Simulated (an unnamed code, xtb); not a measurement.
Two isomers of C4H2F2O

We compare X, `Fc1coc(F)c1`, a singlet, with Y, `Fc1ccc(F)o1`, a singlet. Both are isolated molecules in the gas phase, relaxed with B3LYP-D3(BJ)/def2-SVP.

Energies in hartree; the thermal terms are from B3LYP-D3(BJ)/def2-SVP harmonic frequencies (ideal gas, rigid rotor, one conformer each, 298.15 K, 1 atm) and include the zero-point energy:

```
                              X           Y
E, CCSD(T)/def2-SVP  −427.094194  −427.098353
    E, MP2/def2-SVP  −427.035594  −427.040023
  E, MP2/def2-TZVPP  −427.833015  −427.836465
  zero-point energy     0.054503     0.054577
       H(298 K) − E     0.060591     0.060651
       G(298 K) − E     0.025427     0.026157
```

Task: Correct the CCSD(T) difference for the basis set by the MP2 change, then work out ΔE, ΔE₀, ΔH and ΔG for X → Y in kJ/mol (1 Eh = 2625.50 kJ/mol) and the equilibrium ratio [Y]/[X].

Result: 1. Differences Y − X: CCSD(T) −0.004159, MP2 in the small set −0.004429, MP2 in the large set −0.003450 Eh.
2. ΔE = −0.004159 + (−0.003450 − (−0.004429)) = −0.003180 Eh = −8.35 kJ/mol.
3. ΔE₀ = ΔE + ΔZPE = −0.003180 + (+0.000074) Eh = −8.15 kJ/mol.
4. ΔH = ΔE + (+0.000060) Eh = −8.19 kJ/mol.
5. ΔG = ΔE + (+0.000730) Eh = −6.43 kJ/mol, so ΔS = (ΔH − ΔG)/T = −5.9 J/(mol K).
6. kT = 0.9442 mEh, so K = [Y]/[X] = exp(−ΔG/kT) = exp(+2.59) ≈ 13.

Structure Y is favoured at this temperature. An error of 4 kJ/mol in ΔG would change K by a factor of 5. Mirror images and further conformers aren't counted.

As drawn, both hold the same kinds of bond in the same numbers.

Other levels gave ΔE = −1.6 (GFN2-xTB); −13.6 (HF/STO-3G, GFN2-xTB geometries); −9.4 (r2SCAN-D4/def2-SVP, GFN2-xTB geometries); −8.1 (B3LYP-D3(BJ)/def2-SVP); −9.2 (HF/def2-SVP); −11.6 (MP2/def2-SVP); −10.9 (CCSD(T)/def2-SVP) kJ/mol. The correlated steps freeze 7 core orbitals. Programs: unnamed code, xtb 6.7.1.

Wall-clock times with 9 atoms in the input: unnamed code (12 runs), 0.8 s to 4.8 min each. They ran on 2 threads of Intel Xeon at 2.5 GHz (Skylake/Cascade Lake). The hosts were shared with other jobs. The unnamed code was a development build.
